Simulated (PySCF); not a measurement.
An unknown gives this computed stick spectrum. Computed with TDDFT CAM-B3LYP/def2-SVPD, vertical, gas phase, core orbitals frozen in the response (PySCF). Geometries: GFN2-xTB, one conformer each.

```json
{"state": "S1", "λ (nm)": "182.4", "f": "0.017"}
{"state": "S2", "λ (nm)": "175.1", "f": "0.093"}
{"state": "S3", "λ (nm)": "174.1", "f": "0.014"}
{"state": "S4", "λ (nm)": "169.2", "f": "0.127"}
{"state": "S5", "λ (nm)": "160.9", "f": "0.015"}
{"state": "S6", "λ (nm)": "158.0", "f": "0.022"}
{"state": "S7", "λ (nm)": "156.4", "f": "0.044"}
{"state": "S8", "λ (nm)": "155.6", "f": "0.0059"}
```

Triplets computed (Tamm–Dancoff): 4.95, 6.64, 6.77 eV.

Question: Which structure fits? All have the formula C4H6F2O2Si.
A. `FC(=C(C=O)[SiH2]OC)F`
B. `CC([SiH2]OC=O)=C(F)F`
C. `O[SiH2]OC1=C(CF)[C@H]1F`

Answer: C. Its S1, at 6.80 eV, is the highest among the candidates; the nearest of the others has S1 at 5.81 eV. S1 is HOMO→LUMO+1 (91%). Löwdin shares by element: HOMO carbon 58% or more, oxygen 18% or more (atoms not listed hold the other 23%); LUMO oxygen 40%, silicon 31%, hydrogen 15% or more. At the same level the other candidates give, for their lowest levels:
- `CC([SiH2]OC=O)=C(F)F`: 214 nm (f 0.001); 181 nm (f 0.028); 180 nm (f 0.004); 173 nm (f 0.240); 168 nm (f 0.075); T1 4.42 eV; HOMO -9.03, LUMO 0.57 eV
- `CO[SiH2]C(C=O)=C(F)F`: 305 nm (f 0.000); 210 nm (f 0.076); 202 nm (f 0.221); 184 nm (f 0.025); 172 nm (f 0.002); T1 3.54 eV; HOMO -9.52, LUMO -0.91 eV

Conformer computed: `[OH:1][SiH2:2][O:3][C:4]1=[C:5]([CH2:6][F:7])[C@H:8]1[F:9]`: O1–Si2–O3–C4 177°, Si2–O3–C4–C5 -8°, C4–C5–C6–F7 -7°, H–O1–Si2–O3 34°.

Run times: 3 timed runs behind this (TDDFT CAM-B3LYP/def2-SVPD; inputs of 15 atoms) took 1.8 to 2.2 min of wall time each, on one thread of Arm Neoverse N1 or Arm Neoverse V1 (where recorded). Some hosts were shared with other jobs.
